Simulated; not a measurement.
Cr4+, 20 electrons, occupied as [Ar] 3d2 (the NIST ground configuration). Calculated with a radial shooting solver on a logarithmic mesh with Libxc functionals: non-relativistic Kohn-Sham, revPBE, spin-polarised, spherical densities, point nucleus; open shells are filled with parallel spins first.

Normalised radial functions P(r) = r R(r), r in bohr:

```
   r/bohr * 3s down, o 3p down (the largest magnitude, 1.19, reaches the edge; | marks zero, & curves that meet)
 0.002384                             o*
 0.002709                             o *
 0.003079                             o *
 0.003528                             o *
 0.004009                             o *
 0.004557                             o *
 0.005179                             o  *
 0.005886                             o  *
  0.00669                             o  *
 0.007604                             o   *
 0.008642                             o   *
 0.009901                             o    *
  0.01125                             o    *
  0.01279                             |o    *
  0.01454                             |o    *
  0.01652                             |o    *
  0.01878                             |o     *
  0.02134                             |o     *
  0.02426                             | o     *
  0.02779                             | o     *
  0.03158                             | o     *
   0.0359                             |  o    *
   0.0408                             |   o   *
  0.04637                             |   o  *
   0.0527                             |    o*
   0.0599                             |    *o
  0.06808                             |  *   o
  0.07799                             |*       o
  0.08864                            *|         o
   0.1007                         *   |          o
   0.1145                       *     |           o
   0.1301                    *        |            o
   0.1479                  *          |            o
   0.1681                *            |            o
   0.1911               *             |            o
   0.2189               *             |          o
   0.2488                *            |       o
   0.2828                   *         |    o
   0.3214                        *    |o
   0.3653                         o   *
   0.4151                    o        |      *
   0.4718               o             |            *
   0.5363          o                  |                  *
   0.6144      o                      |                       *
   0.6983    o                        |                         *
   0.7936   o                         |                          *
    0.902    o                        |                         *
    1.025       o                     |                      *
    1.165          o                  |                  *
    1.324              o              |             *
    1.505                  o          |         *
    1.724                     o       |     *
     1.96                        o    |   *
    2.228                          o  | *
    2.532                           o |*
    2.877                            o*
     3.27                             &
    3.717                             &
    4.224                             &
     4.84                             &
    5.501                             &
    6.252                             &
    7.106                             &
```

3s down: eigenvalue -129.93 eV, 2 radial nodes at r = 0.0844, 0.363 bohr, <r> = 0.883 bohr, 90 % of the charge inside 1.31 bohr. 3p down: eigenvalue -101.77 eV, 1 radial node at r = 0.330 bohr, <r> = 0.921 bohr, 90 % of the charge inside 1.40 bohr.

Time and hardware: the run behind this took 0.12 s of wall time on one thread of AMD EPYC 7R43. The host was shared with other jobs.
